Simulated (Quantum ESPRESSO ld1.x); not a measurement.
Species: the fermium ion Fm36+. Configuration: [Kr] 4d10 4f14 5s2 5p2. Calculated with ld1.x of Quantum ESPRESSO 7.5: Dirac Kohn-Sham, PBEsol, spin-unpolarised, spherical densities, point nucleus; open shells are shared between the two j in proportion to 2j + 1.

Spin-orbit splittings of the eigenvalues, e(l+1/2) - e(l-1/2), with zeta = 2 splitting/(2l+1) and mean radii in bohr:

| shell | occ. | splitting (eV) | zeta (eV) | <r> j=l-1/2 | <r> j=l+1/2 |
|---|---|---|---|---|---|
| 2p | 6 | 5857 | 3905 | 0.03948 | 0.05087 |
| 3p | 6 | 1384 | 922.9 | 0.1206 | 0.1409 |
| 3d | 10 | 266.2 | 106.5 | 0.1208 | 0.1266 |
| 4p | 6 | 385.0 | 256.7 | 0.2731 | 0.3102 |
| 4d | 10 | 69.44 | 27.78 | 0.3023 | 0.3126 |
| 4f | 14 | 19.89 | 5.683 | 0.2917 | 0.2964 |
| 5p | 2 | 128.0 | 85.34 | 0.5326 | 0.5863 |

The calculation behind this took 0.68 s of wall time on one thread (processor not recorded).
